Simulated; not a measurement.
System: InCl2, charge 1, multiplicity 1. 
Structure (B3LYP-D3(BJ)/def2-TZVP minimum search):
SMILES: [In+]([Cl])[Cl]
```xyz
3

In     0.0000     0.0000     0.0000
Cl     0.0000     0.0000     2.2242
Cl     0.0000     0.0000    -2.2242
```
Charge +1, spin multiplicity 1.

Property: vertical electron affinity (to the doublet state of charge +0; a negative value means that the extra electron is unbound and the number depends on the basis; each state is the SCF solution reached for its spin), in eV. Valence correlation only, unless marked. UHF or UKS for open shells. Spin-orbit coupling is left out. Frozen are the shells of the preceding noble gas and the d and f shells that filled before the atom's block. Past Kr the def2 sets carry scalar-relativistic core potentials. 

| level | program | vertical electron affinity (eV) |
|---|---|---|
| SVWN5/def2-TZVPD | unnamed code | 7.52 |
| PBE/def2-TZVPD | unnamed code | 7.27 |
| r2SCAN/def2-TZVPD | unnamed code | ___ |
| B3LYP/def2-TZVPD | unnamed code | 7.36 |
| PBE0/def2-TZVPD | unnamed code | ___ |
| BHLYP/def2-TZVPD | unnamed code | 7.19 |
| CAM-B3LYP/def2-TZVPD | unnamed code | 7.36 |
| wB97M-V/def2-TZVPD | unnamed code | 7.13 |
| wB97X-V/def2-TZVPD | unnamed code | 7.13 |
| wB97X/def2-TZVPD | unnamed code | 7.20 |
| CCSD/def2-SVPD | unnamed code | ___ |
| CCSD/def2-TZVPPD | unnamed code | ___ |

Q: Some entries are withheld; supply them.

A: 
- r2SCAN/def2-TZVPD, vertical electron affinity (eV): 7.28
- PBE0/def2-TZVPD, vertical electron affinity (eV): 7.25
- CCSD/def2-SVPD, vertical electron affinity (eV): 6.83
- CCSD/def2-TZVPPD, vertical electron affinity (eV): 6.76
